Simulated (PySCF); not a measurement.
A species of formula C6H8F4O has this rotational fingerprint, computed with PBE0-D3(BJ)/def2-SVP geometry optimisation, gas phase in PySCF:

```
Rotational constants : A = 2017, B = 543.6, C = 504.9 MHz
Dipole components    : |μa| = 0.60 D, |μb| = 0.85 D, |μc| = 1.33 D
Inertial defect      : -179.33 u·Å²
κ                    : -0.95
```

Question: Which candidate fits, each taken in the one conformer that was computed?
A. `[CH3:1]/[C:2](=[CH:3]/[O:4][C:5]([F:6])([F:7])[F:8])[C@@H:9]([CH3:10])[F:11]` with C2–C3–O4–C5 152°, C1–C2–C9–C10 -85°
B. `[CH3:1][CH2:2][C@@:3]1([CH2:4][C:5]([F:6])([F:7])[F:8])[O:9][C@@H:10]1[F:11]` with C1–C2–C3–C4 -59°, C2–C3–C4–C5 -62°

Answer: A. It is C/C(=C/OC(F)(F)F)[C@@H](C)F, a near-prolate asymmetric top, point group C1. The candidates at the same level (rigid rotor, commonest isotopes):

```csv
SMILES,A (MHz),B (MHz),C (MHz),μa (D),μb (D),μc (D),Δ (u·Å²),point group,rotor
C/C(=C/OC(F)(F)F)[C@@H](C)F,2017,543.6,504.9,0.60,0.85,1.33,-179.33,C1,near-prolate asymmetric top
CC[C@@]1(CC(F)(F)F)O[C@@H]1F,1356,953.8,664.6,0.82,1.61,0.54,-142.22,C1,asymmetric top
```

`CC[C@@]1(CC(F)(F)F)O[C@@H]1F` has B 75 % too high. No structure here is proved a minimum.

Run times: of two timed runs behind this (PBE0-D3(BJ)/def2-SVP geometry optimisation; inputs of 19 atoms), the shorter took 79 s of wall time and the longer 9.2 min, on one thread of AMD EPYC 9R45 (where recorded). Some hosts were shared, so the times are rough.
